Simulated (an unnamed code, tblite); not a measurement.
Forces on [Ni(NCMe)(NH3)5]2+ (C2H18N6Ni²⁺) at its PBE-D4/def2-SVP geometry. Total charge 2; triplet.

The xTB rows come from tblite.

GFN2-xTB (tblite), largest force 2.60 eV/Å:

```xyz
27
positions Å, forces eV/Å
Ni    0.425   -0.261   -0.342   -0.089    0.055    0.071
N    -1.051    0.610    0.801   -1.815    1.127    1.479
C    -1.869    1.118    1.468    0.798   -0.488   -0.634
C    -2.880    1.748    2.293    0.470   -0.296   -0.390
H    -2.476    2.672    2.756   -0.160   -0.513   -0.282
H    -3.202    1.057    3.100    0.217    0.327   -0.460
H    -3.765    2.014    1.680    0.508   -0.169    0.278
N     1.990   -1.161   -1.507    0.808   -0.468   -0.598
H     2.464   -0.514   -2.157   -0.317   -0.152    0.341
H     1.681   -1.942   -2.106   -0.028    0.364    0.324
H     2.756   -1.562   -0.943   -0.421    0.226   -0.098
N     0.148    1.271   -1.839   -0.160    0.804   -0.757
H     0.971    1.858   -2.049   -0.273   -0.357    0.207
H    -0.579    1.940   -1.542    0.283   -0.342   -0.017
H    -0.169    0.939   -2.764    0.144   -0.020    0.465
N     0.655   -1.797    1.159    0.106   -0.779    0.796
H     0.747   -2.765    0.811   -0.052    0.493   -0.013
H    -0.164   -1.820    1.786    0.277    0.099   -0.338
H     1.460   -1.679    1.793   -0.302    0.085   -0.368
N    -1.088   -1.452   -1.325   -0.806   -0.602   -0.476
H    -2.014   -1.014   -1.204    0.435   -0.070    0.004
H    -1.209   -2.407   -0.951    0.184    0.444   -0.056
H    -0.993   -1.588   -2.344    0.105    0.162    0.467
N     1.849    0.990    0.693    0.690    0.682    0.565
H     1.718    0.951    1.716   -0.040   -0.101   -0.439
H     1.741    1.992    0.469   -0.059   -0.458   -0.023
H     2.854    0.800    0.550   -0.504   -0.052   -0.049
```

PBE0-D4/def2-TZVP (unnamed code), largest force 2.96 eV/Å:

```
Ni 0.230 -0.134 -0.177
N -2.073 1.284 1.685
C 1.614 -1.004 -1.312
C -0.285 0.177 0.229
H -0.150 -0.468 -0.256
H 0.196 0.301 -0.419
H 0.463 -0.153 0.256
N 0.662 -0.380 -0.492
H -0.302 -0.359 0.396
H 0.154 0.465 0.367
H -0.471 0.246 -0.305
N -0.159 0.653 -0.580
H -0.469 -0.374 0.149
H 0.426 -0.412 -0.152
H 0.192 0.162 0.564
N 0.049 -0.603 0.651
H -0.054 0.594 0.168
H 0.471 0.035 -0.389
H -0.466 -0.044 -0.398
N -0.673 -0.454 -0.360
H 0.561 -0.235 -0.059
H 0.099 0.575 -0.201
H -0.023 0.104 0.614
N 0.530 0.544 0.464
H 0.054 0.001 -0.610
H 0.040 -0.602 0.110
H -0.615 0.082 0.058
```

r2SCAN0-D4/def2-TZVP (unnamed code), largest force 3.56 eV/Å:

```
Ni 0.257 -0.150 -0.198
N -2.491 1.545 2.027
C 1.936 -1.203 -1.572
C -0.355 0.220 0.285
H -0.194 -0.607 -0.332
H 0.255 0.390 -0.543
H 0.600 -0.199 0.332
N 0.776 -0.447 -0.578
H -0.377 -0.482 0.507
H 0.222 0.602 0.469
H -0.601 0.313 -0.415
N -0.183 0.760 -0.681
H -0.623 -0.472 0.178
H 0.556 -0.523 -0.217
H 0.247 0.233 0.724
N 0.062 -0.707 0.757
H -0.070 0.762 0.242
H 0.620 0.028 -0.493
H -0.613 -0.076 -0.504
N -0.783 -0.533 -0.424
H 0.718 -0.320 -0.088
H 0.108 0.742 -0.275
H -0.053 0.122 0.796
N 0.622 0.635 0.539
H 0.085 0.014 -0.789
H 0.067 -0.775 0.158
H -0.790 0.127 0.093
```

Wall time of the runs with 27 atoms in the input: PBE0-D4/def2-TZVP single point in the unnamed code, 62 s on 4 threads; r2SCAN0-D4/def2-TZVP single point in the unnamed code, 97 s on 4 threads. They ran on Arm Neoverse V1. The hosts were shared with other jobs. The unnamed code was a development build.
